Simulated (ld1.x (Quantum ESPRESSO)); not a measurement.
**Cd (Z = 48): RRKJ pseudisation with LDA (PZ), scalar-relativistic reference atom.**

- Element: Cd (Z = 48)
- Generator: ld1.x (Quantum ESPRESSO) 7.5
- Type: norm-conserving RRKJ (Kleinman–Bylander form)
- Functional: LDA (PZ)
- Relativity: scalar-relativistic
- Frozen core: [Kr] 4d10
- Valence charge: 2
- Reference configuration: 5s1 5p0 (charge +1)
- Partial waves: 5s (bound): rc 1.80 bohr; 5p (bound, empty): rc 2.05 bohr
- Local potential: all-electron potential smoothed inside 1.60 bohr (lloc = -1)
- Core correction: a·sin(br)/r model core, default radius (core density twice the valence density)
- rho0: 0.005

All-electron outer shells of the reference configuration (LDA (PZ), scalar-relativistic, ld1.x):

```tsv
shell	level (eV)	outermost node (bohr)	outermost maximum (bohr)
5s	-13.46	1.06	2.23
5p	-7.62	1.19	2.80
```

Is a potential produced?

No. ld1.x (Quantum ESPRESSO) 7.5 stopped with "compute_chi: n is too large": the Bessel-function wave could not be built (negative determinant in compute_phi), and the routine for χ then failed on it.

Time and hardware: the run behind this lasted 0.11 s of wall time on one thread (processor not recorded).
